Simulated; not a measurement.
Two structures of CH₆Cl₃Si₂, doublet, reached by relaxing down either side of one saddle point (PBE0-D4/def2-TZVP). Energies are electronic, without zero-point energy. Computed with an electronic-structure code (basis: def2-TZVPP and def2-QZVPP); correlated methods freeze the cores; orbitals are unrestricted. Extrapolation: Hartree–Fock as exp(−7.88 √X), correlation as X^−2.97. First:

H1  (1.202, -0.892, -0.290)
C2  (0.241, -1.410, -0.328)
Si3  (-0.879, -0.640, -1.615)
Si4  (0.897, 1.545, 2.079)
Cl5  (1.523, 2.761, 3.595)
Cl6  (-1.143, 1.434, 2.098)
Cl7  (1.523, 2.313, 0.292)
H8  (0.433, -2.459, -0.562)
H9  (-0.218, -1.364, 0.663)
H10  (-0.250, -0.714, -2.961)
H11  (-1.149, 0.788, -1.302)
H12  (-2.180, -1.361, -1.669)
(Å)

Second:

```xyz
12
angstrom
H 1.2881 0.5622 0.5469
C -0.2996 -1.9252 -0.2251
Si -0.6395 -0.7471 -1.5974
Si 0.7515 1.6253 1.4074
Cl 2.1479 2.1404 2.7889
Cl -0.9135 0.9539 2.3586
Cl 0.2835 3.2479 0.2835
H 0.4256 -2.7280 -0.3124
H -0.8367 -1.8941 0.7171
H 0.6220 -0.4041 -2.3087
H -1.2489 0.4994 -1.0624
H -1.5801 -1.3306 -2.5966
```

(1) Which bonds change from the first to the second?

(2) Give the saddle point's structure and its height above each. (To be estimated.)

The T1 diagnostic stays at or below 0.013. ⟨S²⟩ of the unrestricted Hartree–Fock references: 0.75 to 0.78 (a pure state has 0.75).

Answers

(1) SiCl₃ ([Cl][Si]([Cl])[Cl]) + CH₆Si ([CH3][SiH3]) → SiHCl₃ ([Cl][SiH]([Cl])[Cl]) + CH₅Si ([CH2][SiH3]); bonds formed: H1–Si4; bonds broken: H1–C2.

(2) The calculation gives: 19.63 kcal/mol above the first and 8.61 kcal/mol above the second (CCSD(T) at an estimated basis limit (MP2 extrapolated from triple and quadruple zeta, plus CCSD(T) − MP2 in triple zeta)).
```xyz
12
angstrom
H 0.3259 -0.0067 0.6942
C -0.0011 -1.3633 -0.0747
Si -0.6971 -0.7239 -1.6665
Si 0.5970 1.3698 1.4474
Cl 2.3984 1.3303 2.4021
Cl -0.8778 1.7104 2.8132
Cl 0.5978 2.8730 0.0691
H 0.9995 -1.7878 -0.0467
H -0.6669 -1.7798 0.6781
H 0.3625 -0.0107 -2.4253
H -1.8108 0.2185 -1.3779
H -1.2273 -1.8298 -2.5130
```

Radical steps of this kind take place in plasma deposition and etching.

Labels in which every atom is bracketed show which atoms are joined, not bond orders.

For scale, one of the runs: CCSD(T)/def2-TZVPP, 325 basis functions, launched by `dft run in.yaml --threads 4 --pin off --events-out ev --progress --plain --max-ram 66560MiB --backend cuda --devices 0, --max-vram 37GiB`. Hardware: 4 CPU threads of an AMD EPYC 7R13 and a share of one NVIDIA H100, shared host. Wall time 35 s; peak host memory 0.87 GiB.
